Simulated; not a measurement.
Input (CCSD(T)/def2-SVPD):

Input:
```yaml
crystal:
  periodic: [false, false, false]
  atoms:
    - {symbol: Zn, position_ang: [0.00000000, -0.00000000, 0.00000000]}
    - {symbol: C, position_ang: [1.50659702, 0.23481357, -1.22599860]}
    - {symbol: H, position_ang: [2.20843249, -0.59816067, -1.14593134]}
    - {symbol: H, position_ang: [2.05019292, 1.15581845, -1.00445088]}
    - {symbol: H, position_ang: [1.16278408, 0.28730641, -2.26130871]}
    - {symbol: C, position_ang: [-1.50659702, -0.23481357, 1.22599860]}
    - {symbol: H, position_ang: [-2.06300876, -1.14472037, 0.99082744]}
    - {symbol: H, position_ang: [-2.19741799, 0.60865137, 1.16147603]}
    - {symbol: H, position_ang: [-1.16098274, -0.30889518, 2.25938747]}
basis:
  gaussian:
    orbitals: def2-SVPD
magnetization: {spin_polarized: false}
correlation: {method: ccsd_t, electrons: outside_noble_gas}
output: {forces: true}
```

End of the output:

```
cycle   9  -17.62104843 eV  change   -6.9e-6 eV  update   2.0e-5
cycle  10  -17.62105269 eV  change   -4.3e-6 eV  update   6.3e-6
perturbative correction -0.57662209 eV, -0.0211904710 hartree
the calculation of the forces begins
Total energy: -50542.08660790 eV, -1857.3874241835 hartree
Atom 0 at     0.000000    -0.000000     0.000000 Å, force    -0.000000    -0.000000     0.000000 eV/Å
Atom 1 at     1.506597     0.234814    -1.225999 Å, force    -0.332877    -0.051881     0.270880 eV/Å
Atom 2 at     2.208432    -0.598161    -1.145931 Å, force     0.311570    -0.302576    -0.010924 eV/Å
Atom 3 at     2.050193     1.155818    -1.004451 Å, force     0.252628     0.350967     0.041816 eV/Å
Atom 4 at     1.162784     0.287306    -2.261309 Å, force    -0.078038     0.027380    -0.426506 eV/Å
Atom 5 at    -1.506597    -0.234814     1.225999 Å, force     0.332877     0.051881    -0.270880 eV/Å
Atom 6 at    -2.063009    -1.144720     0.990827 Å, force    -0.257382    -0.346850    -0.046871 eV/Å
Atom 7 at    -2.197418     0.608651     1.161476 Å, force    -0.307483     0.306468     0.016691 eV/Å
Atom 8 at    -1.160983    -0.308895     2.259387 Å, force     0.078707    -0.035390     0.425793 eV/Å
Dipole moment:    -0.000000     0.000000     0.000000 e Å
```
